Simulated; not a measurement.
Results of a calculation; reference values are marked as such.
Correlation energies from several functionals, in hartree. Species: Si3+ [Ne] 3s1; Cd [Kr] 4d10 5s2; Ne9+ 1s1. Level of theory: non-relativistic Kohn-Sham, exchange-only LDA, spin-polarised, spherical densities, point nucleus (a radial shooting solver on a logarithmic mesh with Libxc functionals). Every spin shell is full or empty, so the densities are truly spherical. Functionals are evaluated on that one density, not self-consistently.

[
 {"functional": "PW92", "Si3+": "-0.90734", "Cd": "-4.5479", "Ne9+": "-0.049787"},
 {"functional": "PBE", "Si3+": "-0.39956", "Cd": "-2.5306", "Ne9+": "-0.0061531"},
 {"functional": "LYP", "Si3+": "-0.45485", "Cd": "-2.4236", "Ne9+": "0"},
 {"functional": "PW91", "Si3+": "-0.44470", "Cd": "-2.7338", "Ne9+": "-0.0092172"},
 {"functional": "OP (B88)", "Si3+": "-0.44234", "Cd": "-2.3486", "Ne9+": "0"},
 {"functional": "TPSS", "Si3+": "-0.40102", "Cd": "-2.5334", "Ne9+": "0"},
 {"functional": "SCAN", "Si3+": "-0.39815", "Cd": "-2.5388", "Ne9+": "0"},
 {"functional": "B95", "Si3+": "-0.47974", "Cd": "-3.0745", "Ne9+": "0"},
 {"functional": "Tao-Mo", "Si3+": "-0.36183", "Cd": "-2.4436", "Ne9+": "0"}
]

Timing: 3 timed runs behind this took 0.06 to 0.31 s of wall time each, on one thread (processor not recorded).
